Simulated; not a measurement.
Results of a calculation; reference values are marked as such.
Problem. Neutral roentgenium, [Rn] 5f14 6d10 7s1. Code: a radial shooting solver on a logarithmic mesh with Libxc functionals. Model: non-relativistic Kohn-Sham, exchange-only LDA, spin-polarised, spherical densities, point nucleus. Every spin shell is full or empty, so the densities are truly spherical. Functionals are evaluated on that one density, not self-consistently. Rank these orbital-free kinetic functionals by their error against the exact value of the orbitals, and give that value: Thomas-Fermi, TF + vW, TF + vW/9, LC94, APBEK, Perdew 92, Pearson, DePristo-Kress, Ernzerhof.

Solution. Exact: 40057.0 hartree. From best to worst, with 100 (|E| - |E exact|)/|E exact| (equal figures are ties): LC94 +0.04, APBEK +0.05, DePristo-Kress -0.20, Ernzerhof -0.45, Perdew 92 -0.62, TF + vW/9 -0.62, Pearson -0.74, Thomas-Fermi -4.14, TF + vW +27.53.

The calculation behind this took 0.52 s of wall time on one thread (processor not recorded).
